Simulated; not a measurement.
No9+, 93 electrons, occupied as [Rn] 5f7. Method: Dirac Kohn-Sham, BLYP, spin-unpolarised, spherical densities, point nucleus; open shells fill j = l - 1/2 first; computed with a radial shooting solver on a logarithmic mesh with Libxc functionals.

Unscreened Slater integrals over Kohn-Sham orbitals (cm^-1). Large and small components are both included.

integral,value
"F0(6p3/2,6p3/2)",146670
"F2(6p3/2,6p3/2)",81125
"F0(6p3/2,5f7/2)",169260
"F2(6p3/2,5f7/2)",71488
"G2(6p3/2,5f7/2)",35317
"G4(6p3/2,5f7/2)",28458
"F0(6p3/2,5f5/2)",169940
"F2(6p3/2,5f5/2)",70721
"G2(6p3/2,5f5/2)",33741
"G4(6p3/2,5f5/2)",27399
"F0(6p3/2,6p1/2)",155410
"G2(6p3/2,6p1/2)",78134
"F0(5f7/2,5f7/2)",226010
"F2(5f7/2,5f7/2)",116040
"F4(5f7/2,5f7/2)",77434
"F6(5f7/2,5f7/2)",57530
"F0(5f7/2,5f5/2)",228000
"F2(5f7/2,5f5/2)",116980
"F4(5f7/2,5f5/2)",78053
"G2(5f7/2,5f5/2)",116730
"G4(5f7/2,5f5/2)",77916
"G6(5f7/2,5f5/2)",57892
"F0(5f7/2,6p1/2)",186580
"G4(5f7/2,6p1/2)",41769
"F0(5f5/2,5f5/2)",230050
"F2(5f5/2,5f5/2)",118010
"F4(5f5/2,5f5/2)",78760
"F0(5f5/2,6p1/2)",187520
"G2(5f5/2,6p1/2)",52835
"F0(6p1/2,6p1/2)",167090

The run behind this took 0.22 s on one thread (processor not recorded).
